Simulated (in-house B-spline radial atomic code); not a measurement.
Inner levels of berkelium as electrons are removed. A shift is the extra binding of the orbital against the neutral atom ([Rn] 5f9 7s2). Computed with an all-electron radial atomic-structure program (B-spline basis): non-relativistic Hartree-Fock, average of the configuration, point nuclei.

This level leaves out relativity, spin-orbit splitting included, which matters for heavy ions.

| ion | configuration | shift of 1s (eV) | radius of 1s (bohr) | Σ<r²> (bohr²) | change of density at nucleus (bohr⁻³) |
| --- | --- | --- | --- | --- | --- |
| Bk77+ | [Ar] 3d2 | 6446.91 | 0.015581 | 0.26092 | -2007.19 |
| Bk78+ | [Ar] 3d1 | 6695.16 | 0.015581 | 0.24182 | -1748.09 |
| Bk79+ | [Ne] 3s2 3p6 | 6945.69 | 0.015581 | 0.22309 | -1485.79 |
| Bk80+ | [Ne] 3s2 3p5 | 7192.68 | 0.015579 | 0.19868 | -1209.33 |
| Bk81+ | [Ne] 3s2 3p4 | 7441.42 | 0.015578 | 0.17459 | -930.19 |
| Bk82+ | [Ne] 3s2 3p3 | 7691.89 | 0.015576 | 0.15083 | -648.38 |
| Bk83+ | [Ne] 3s2 3p2 | 7944.1 | 0.015575 | 0.12739 | -363.91 |
| Bk84+ | [Ne] 3s2 3p1 | 8198.06 | 0.015573 | 0.10426 | -76.751 |
| Bk85+ | [Ne] 3s2 | 8453.75 | 0.015572 | 0.081448 | 213.08 |
| Bk86+ | [Ne] 3s1 | 8689.37 | 0.015571 | 0.056209 | -8810.88 |
| Bk87+ | [He] 2s2 2p6 | 8926.37 | 0.015571 | 0.031254 | -17960.3 |
| Bk88+ | [He] 2s2 2p5 | 9508.59 | 0.015564 | 0.027527 | -17209.5 |
| Bk89+ | [He] 2s2 2p4 | 10094.9 | 0.015557 | 0.023866 | -16451.8 |
| Bk90+ | [He] 2s2 2p3 | 10685.3 | 0.01555 | 0.02027 | -15687 |
| Bk91+ | [He] 2s2 2p2 | 11279.8 | 0.015543 | 0.016737 | -14915.3 |
| Bk92+ | [He] 2s2 2p1 | 11878.3 | 0.015536 | 0.013267 | -14136.6 |
| Bk93+ | [He] 2s2 | 12480.9 | 0.015528 | 0.0098574 | -13350.9 |
| Bk94+ | [He] 2s1 | 12996.7 | 0.015527 | 0.0052232 | -47857.5 |
| Bk95+ | 1s2 | 13515.1 | 0.015524 | 0.00064296 | -82812.4 |
| Bk96+ | 1s1 | 15160.2 | 0.015464 | 0.00031884 | -369336 |

Time and hardware: 21 timed runs behind this took 0.02 to 0.24 s of wall time each (median 0.03 s), on one thread (processor not recorded).
